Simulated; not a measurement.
A nudged elastic band was laid between two geometries of AsH₅Si (7 atoms, charge 0, multiplicity 1).

Theory: RKS BLYP-D4/def2-SVP.

```yaml
movable_images: 5
climbing_image: yes
spring: 5.0 eV/Å²
optimiser: quadratic models (default)
start_path: IDPP
force_threshold: 0.05 eV/Å
iteration_limit: 60
end_points: relaxed
```

First end point:

```xyz
7
Properties=species:S:1:pos:R:3
Si -0.592 -0.496 -0.423
As 0.968 0.236 1.267
H -1.949 -0.606 0.208
H -0.167 -1.856 -0.895
H -0.675 0.427 -1.603
H 0.430 1.684 1.199
H 2.046 0.543 0.202
```

Last end point:

```xyz
7
Properties=species:S:1:pos:R:3
Si -0.467 -0.481 -0.575
As 1.415 0.297 0.719
H -1.734 0.277 -0.307
H -0.688 -1.930 -0.256
H -0.119 -0.354 -2.028
H 0.567 0.352 2.010
H 1.088 1.771 0.391
```

(1) What changes between the two ends?

(2) What energy profile does the band end with?

(3) What is the geometry of the highest image?

(4) What are the harmonic wavenumbers there?

Answers

(1) No bond is made or broken. The dihedral H3–Si1–As2–H7 goes from -167 to -46°. The two ends are copies of one structure, up to a mirror image or an exchange of like atoms.

(2) The forces met the threshold. The highest image is number 3 of 0 to 6, 5.0 kJ/mol above the ends, which have the same energy within 2 meV. A vibrational analysis at the climbing image gives one clearly imaginary mode, 158i cm⁻¹: a first-order saddle point.

| image | path coordinate (Å) | energy (kJ/mol) | dihedral H3–Si1–As2–H7 (°) |
| --- | --- | --- | --- |
| 0 | 0.00 | 0.0 | -167 |
| 1 | 0.51 | 1.2 | -148 |
| 2 | 1.02 | 3.7 | -127 |
| 3 | 1.53 | 5.0 | -107 |
| 4 | 2.04 | 3.7 | -87 |
| 5 | 2.55 | 1.3 | -66 |
| 6 | 3.06 | 0.0 | -46 |

(3) 
```xyz
7
Properties=species:S:1:pos:R:3:forces:R:3
Si -0.535 -0.526 -0.485 0.01 -0.02 0.00
As 1.221 0.144 1.052 0.03 -0.01 0.03
H -1.878 -0.039 -0.024 0.00 0.01 0.00
H -0.563 -2.026 -0.526 -0.01 0.00 -0.01
H -0.271 -0.018 -1.871 0.00 0.01 0.00
H 0.318 1.193 1.736 -0.02 0.01 -0.01
H 1.769 1.205 0.073 -0.01 0.01 -0.01
```

(4) 158i, 332, 474, 482, 659, 670, 872, 919, 932, 963, 2095, 2109, 2151, 2165, 2169 cm⁻¹.

Run time: 24 s on 1 thread of Intel(R) Xeon(R) 6975P-C (Granite Rapids), with other jobs on the host, peak memory 0.16 GiB.
